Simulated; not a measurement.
The numbers below are computed, except where a source is named.
Species: Fr3+. Configuration: [Hg] 6p4. Level of theory: scalar-relativistic Kohn-Sham, r2SCAN, spin-unpolarised, spherical densities, finite nucleus; meta-GGA in the generalised Kohn-Sham scheme; Fermi nuclear charge, rms radius 5.6951 fm (a radial shooting solver on a logarithmic mesh with Libxc functionals).

Unscreened Slater integrals over Kohn-Sham orbitals (cm^-1).

F0(6p,6p): 95410
F2(6p,6p): 52569
F0(6p,6s): 103310
G1(6p,6s): 65642
F0(6p,5d): 115890
F2(6p,5d): 38939
G1(6p,5d): 12858
G3(6p,5d): 11846
F0(6p,5p): 118800
F2(6p,5p): 32360
G0(6p,5p): 5655.2
G2(6p,5p): 7768.9
F0(6s,6s): 114780
F0(6s,5d): 135170
G2(6s,5d): 24988
F0(6s,5p): 139700
G1(6s,5p): 11770
F0(5d,5d): 191930
F2(5d,5d): 101580
F4(5d,5d): 68738
F0(5d,5p): 208900
F2(5d,5p): 108340
G1(5d,5p): 134140
G3(5d,5p): 84256
F0(5p,5p): 232470
F2(5p,5p): 125740

Derived for the open shells (J is the average intra-shell exchange parameter used in DFT+U). 6p: J = F2/5 = 10510 cm^-1.

Time and hardware: the calculation behind this took 0.19 s on one thread (processor not recorded).
